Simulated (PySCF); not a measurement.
NMR data simulated for an unnamed compound:

¹H NMR (600 MHz, computed): δ 5.22 (m, 1H), 1.81 (m, 2H), 1.79 (m, 2H), 1.21 (m, 2H), 1.13 (m, 3H), 1.07 (m, 2H).

¹³C{¹H} NMR (computed): δ 28.9 (CH2), 17.9 (CH3), 9.3 (CH2).

Theory: shieldings: GIAO PBE/pcSseg-1, geometry from PBE0-D3(BJ)/def2-SVP, in PySCF 2.14.0 with density-fitted response routines (isolated molecule, non-relativistic, one conformer, one averaged value for each set of equivalent atoms).

Scale: TMS for ¹H and ¹³C (reference shieldings calculated alike).

**Question.** Which of these does the molecule contain: a Si–H bond, a benzene ring, a C≡C triple bond, a heteroaromatic ring?

**Answer.** 
- A Si–H bond: yes (δH 5.22 (m)).
- A benzene ring: no.
- A C≡C triple bond: no.
- A heteroaromatic ring: no.

The data belong to SMILES C[P@]1(=O)CC[Si@@H](F)CC1, C5H12FOPSi; they needn't prove each group on their own.

Carbon signals by region: 3 below 50 ppm.

Splittings by ¹⁹F and ³¹P in the carbon and heteronuclear signals aren't shown, as no couplings were computed. Shifts are as computed. Against solution values, carbons near 30 ppm lie about +2 ppm off and those near 130 ppm about +2 ppm. Of 1313 compounds with measured shifts, 239 miss one by over three times the rms of a fit or turn the order of signals round; such compounds aren't used in these exercises. Multiplicities follow the n + 1 count of equivalent neighbours, as no J values were calculated; m marks all less simple cases, F and P coupling included.

Timing: the PBE/pcSseg-1 NMR shielding run behind this (21 atoms in its input) needed 60 s of wall time on one thread of Arm Neoverse V2, with a peak memory of 0.94 GiB. The host was shared, so the time is rough.
